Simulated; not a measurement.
`OC(F)=[Se]` + `O[SiH3]` → `OC(=[Se])O[SiH3]` + H–F  (substitution at a C–F bond)

Program: an electronic-structure code. Geometries: PBE0-D4/def2-TZVP. ΔE: electronic, gas phase. CCSD(T)/CBS adds triple-zeta CCSD(T) − MP2 to the extrapolated MP2 energy (def2 sets, frozen cores). This one scheme is used for every species. DFT in def2-TZVPP. For Se outer-core shells are correlated without core-valence functions, which leaves a few kJ/mol of doubt a bond. Scalar relativity is left out up to krypton. One conformer a species, not always the lowest.

```
 level  ΔE (kJ/mol)
PBE-D4        -41.9
B2PLYP        -37.6
```

Question: What does CCSD(T)/CBS give? (An estimate is asked.)

Answer: the program gave: -51.4 kJ/mol. The listed levels differ from it by 9.5, 13.8 kJ/mol.

Largest T1 diagnostic among the species: 0.016.

The D4 term adds −12.4 kJ/mol with B3LYP and −6.7 kJ/mol with PBE0; it sums over pairs of atoms, weighted by their polarisabilities, and B3LYP, whose exchange is more repulsive, gets the larger term. In def2-TZVPP, CCSD(T) changes the Hartree–Fock value by −12.4 kJ/mol (the triples alone add −1.7 kJ/mol) and MP2 changes it by −17.2 kJ/mol. From PBE to PBE0 (25 % exact exchange), in def2-TZVPP and without D4, ΔE moves by −5.2 kJ/mol.

B3LYP here is the variant with VWN-RPA as its local correlation; programs differ in this.

CCSD(T)/CBS has its own doubt, a few kJ/mol and more with outer-core shells, so smaller differences from it don't rank the levels.

Wall-clock times of runs on species here (2 to 9 atoms): PBE-D4/def2-TZVPP single point (4 runs), 0.2 to 2.2 s each; CCSD(T)/def2-TZVPP single point (4 runs), 0.25 s to 3 min each. They ran on 2 to 4 threads of Arm Neoverse V1 or Arm Neoverse V2 (where recorded). Some hosts were shared with other jobs. The program was a development build.
